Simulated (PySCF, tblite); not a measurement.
Isomers of C7H13FSSi. Level: GFN2-xTB in tblite, geometry and Hessian alike; calculated harmonic values, unscaled, isolated species. This tight-binding method is rough: wavenumbers can miss measured ones by several per cent, in bad cases by 10 to 20. Modes of hydrogen on silicon can be 10 to 20 % off. One conformer each.

Electronic energies: PBE0/pcSseg-1 single points on the GFN2-xTB geometries (PySCF, gas phase).

```csv
SMILES,"electronic energy, lowest = 0 (kJ/mol)"
C=C(C)[C@@](C)([SiH3])C(=S)CF,179.7
CS/C(=C/C1CCC1)[SiH2]F,0.0
CC#CC[C@H](F)[SiH2]SCC,148.8
C=CC[C@](C)([SiH3])C(=S)CF,184.3
CC[C@]1(F)CC=C1[SiH2]SC,78.7
CCCS[SiH2]C1=CC[C@@H]1F,98.0
C[C@]([SiH3])(C(=S)CF)C1CC1,195.2
```

Problem. How do GFN2-xTB zero-point energies change the relative energies?

Solution. 
```tsv
SMILES	ZPE (kJ/mol)	of it from modes above 1550 cm⁻¹	electronic (kJ/mol)	with ZPE, lowest = 0 (kJ/mol)	lowest mode (cm⁻¹)	rings
CS/C(=C/C1CCC1)[SiH2]F	471.4	236.4	0.0	0.0	21	1
CC[C@]1(F)CC=C1[SiH2]SC	468.0	236.4	78.7	75.3	18	1
CCCS[SiH2]C1=CC[C@@H]1F	471.1	234.9	98.0	97.8	17	1
CC#CC[C@H](F)[SiH2]SCC	464.2	238.7	148.8	141.7	19	0
C=C(C)[C@@](C)([SiH3])C(=S)CF	459.5	232.3	179.7	167.9	50	0
C=CC[C@](C)([SiH3])C(=S)CF	460.7	232.2	184.3	173.6	42	0
C[C@]([SiH3])(C(=S)CF)C1CC1	465.1	223.3	195.2	188.9	44	1
```

The zero-point energies span 11.9 kJ/mol, from `C=C(C)[C@@](C)([SiH3])C(=S)CF` to `CS/C(=C/C1CCC1)[SiH2]F`. The order is unchanged.

Problem. And how do the electronic energies of GFN2-xTB itself compare?

Solution. `CS/C(=C/C1CCC1)[SiH2]F` 0.0; `CC[C@]1(F)CC=C1[SiH2]SC` 117.5; `CCCS[SiH2]C1=CC[C@@H]1F` 131.7; `CC#CC[C@H](F)[SiH2]SCC` 158.2; `C=C(C)[C@@](C)([SiH3])C(=S)CF` 172.6; `C=CC[C@](C)([SiH3])C(=S)CF` 188.8; `C[C@]([SiH3])(C(=S)CF)C1CC1` 169.7 kJ/mol, lowest = 0. Against the energies above, taken from the same isomer `CS/C(=C/C1CCC1)[SiH2]F`, the largest difference is 38.8 kJ/mol.

Problem. What do entropy and thermal enthalpy add at 298.15 K and 1 bar (rigid rotor, harmonic oscillator, one conformer each)?

Solution. 
```tsv
SMILES	point group	symmetry number	S (J/(mol K))	H − H(0) (kJ/mol)	ZPE + H − H(0) − TS (kJ/mol)
C=C(C)[C@@](C)([SiH3])C(=S)CF	C1	1	473.4	37.73	356.1
C=CC[C@](C)([SiH3])C(=S)CF	C1	1	478.7	37.55	355.5
C[C@]([SiH3])(C(=S)CF)C1CC1	C1	1	467.8	35.95	361.6
```

Not tabulated: `CS/C(=C/C1CCC1)[SiH2]F` (lowest mode only 21 cm⁻¹); `CC[C@]1(F)CC=C1[SiH2]SC` (lowest mode only 18 cm⁻¹); `CCCS[SiH2]C1=CC[C@@H]1F` (lowest mode only 17 cm⁻¹); `CC#CC[C@H](F)[SiH2]SCC` (lowest mode only 19 cm⁻¹).

Wall-clock times with 23 atoms in the input: PBE0/pcSseg-1 NMR shielding in PySCF (7 runs), 52 s to 1.8 min each. They ran on one thread of various Arm Neoverse and Intel Xeon processors. The hosts were shared, so the times are rough.
